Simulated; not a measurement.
Results of a calculation; reference values are marked as such.
Charge is removed step by step from the 7p level of Lv, starting from [Rn] 5f14 6d10 7s2 7p4. Level of theory: scalar-relativistic Kohn-Sham, PBEsol, spin-unpolarised, spherical densities, finite nucleus; Fermi nuclear charge, rms radius 6.12 fm (estimated from 0.836 A^(1/3) + 0.57 fm) (a radial shooting solver on a logarithmic mesh with Libxc functionals).

removed (e)  E - E(0) (eV)  eigenvalue (eV)  E minus straight line (eV)
0                    0.000           -5.239                       0.000
0.125                0.704           -6.043                      -0.369
0.25                 1.510           -6.864                      -0.636
0.375                2.420           -7.701                      -0.799
0.5                  3.435           -8.553                      -0.857
0.625                4.557           -9.419                      -0.808
0.75                 5.788          -10.298                      -0.650
0.875                7.130          -11.190                      -0.381
1                    8.584          -12.094                       0.000

Removing the whole electron costs 8.584 eV by Delta-SCF, against 5.239 eV from minus the eigenvalue at the starting occupation. Slater's transition state (half an electron removed) gives 8.553 eV. Integrating minus the eigenvalue over the occupation (Janak's theorem) gives 8.591 eV. In this scalar-relativistic scheme the density is built from large components alone, so the theorem holds only approximately. The mean slope of the eigenvalue, de/dn, is 6.86 eV per electron.

Run times: 9 timed runs behind this took 0.21 to 0.22 s of wall time each (median 0.22 s), on one thread (processor not recorded).
